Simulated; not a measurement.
Species: Cu22+. Configuration: [He] 2s2 2p3 (the NIST ground configuration).

All-electron calculation, Dirac Kohn-Sham, PW91, spin-unpolarised, spherical densities, point nucleus; open shells fill j = l - 1/2 first. Program: a radial shooting solver on a logarithmic mesh with Libxc functionals.

Energy parts (eV):
| part | energy |
|---|---|
| total | -34242.779 |
| kinetic | 35012.258 |
| electron-nucleus | -72487.103 |
| Hartree | 4172.318 |
| exchange-correlation | -940.252 |

Orbitals (lengths in bohr, moments of r in powers of bohr; <r^-3> diverges for s and p1/2; r(max) is where P^2 peaks):
\begin{tabular}{lrrrrrr}
orbital & occ. & eigenvalue (eV) & r(max) & <r^-3> & <r^2> & small-component weight \\ \hline
1s1/2 & 2 & -10075.77 & 0.03407 & - & 0.003630 & 1.10e-02 \\
2s1/2 & 2 & -2100.013 & 0.1903 & - & 0.05804 & 2.33e-03 \\
2p1/2 & 2 & -2003.816 & 0.1494 & - & 0.04398 & 2.30e-03 \\
2p3/2 & 1 & -1980.014 & 0.1519 & 785.7 & 0.04519 & 2.27e-03 \\
\end{tabular}

The highest occupied level is 2p3/2 at -1980.0 eV. The density falls to 0.001 e/bohr^3 at r = 0.73 bohr.

The calculation behind this needed 0.06 s of wall time on one thread (processor not recorded).
